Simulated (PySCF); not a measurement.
Species: C5H7F3O.
Numbering: `[F:1][CH:2]([F:3])[C@@H:4]1[CH2:5][O:6][C@@H:7]([F:8])[CH2:9]1` (hydrogens: H10 on C2; H11 on C4; H12, H13 on C5; H14 on C7; H15, H16 on C9)

The geometry is computed with GFN2-xTB (gas phase).

Question: Give the optimised bond lengths and angles.

Answer: 
```csv
bond,length (bohr)
F1–C2,2.559
C2–F3,2.559
C2–C4,2.876
C4–C5,2.915
C5–O6,2.698
O6–C7,2.583
C7–F8,2.632
C7–C9,2.884
C4–C9,2.896
C2–H10,2.081
C4–H11,2.066
C5–H12,2.068
C5–H13,2.065
C7–H14,2.069
C9–H15,2.054
C9–H16,2.060
```

A selection of angles:
```csv
angle,degrees
F1–C2–F3,106.2
F1–C2–C4,111.5
F3–C2–C4,110.6
C2–C4–C5,112.8
C2–C4–C9,113.0
C5–C4–C9,102.7
C4–C5–O6,106.9
C5–O6–C7,109.9
O6–C7–F8,110.1
O6–C7–C9,107.2
F8–C7–C9,108.2
C4–C9–C7,100.7
```

Torsions: F1–C2–C4–C5 56° (synclinal); C2–C4–C5–O6 -138° (anticlinal); C4–C5–O6–C7 -7° (synperiplanar); C5–O6–C7–F8 -90°; O6–C7–C9–C4 -36° (synclinal); C2–C4–C9–C7 152° (antiperiplanar).

The 5-membered ring C4–C5–O6–C7–C9 has internal angles of 100.7° to 109.9° (sum 527°, against 540° for a flat polygon); it is puckered, 0.15 Å rms from its mean plane, widest ring torsion 36°. The C–F distances run from 1.354 Å (C2–F3, drawn single) to 1.393 Å (C7–F8, drawn single), a spread of 0.039 Å. Of the pairs four or more bonds apart, F1···H12 is among the closest relative to their van der Waals radii: 2.50 Å, 93 % of the sum of Bondi's values. The 4 C–C bonds span 1.522 Å (C2–C4, drawn single) to 1.542 Å (C4–C5, drawn single), a spread of 0.020 Å. The 2 C–O bonds span 1.367 Å (O6–C7, drawn single) to 1.428 Å (C5–O6, drawn single), a spread of 0.061 Å.

Point group: C1 (no symmetry element, even within 0.4 Å). No GFN2-xTB frequencies stand behind this structure, so it isn't proved a minimum. One conformer, not necessarily the lowest.

The TDDFT B3LYP/def2-SVPD run behind this (16 atoms in its input) took 1.7 min on one thread of Arm Neoverse N1, with a peak memory of 1 GiB. The host was shared with other jobs, which can slow a run.
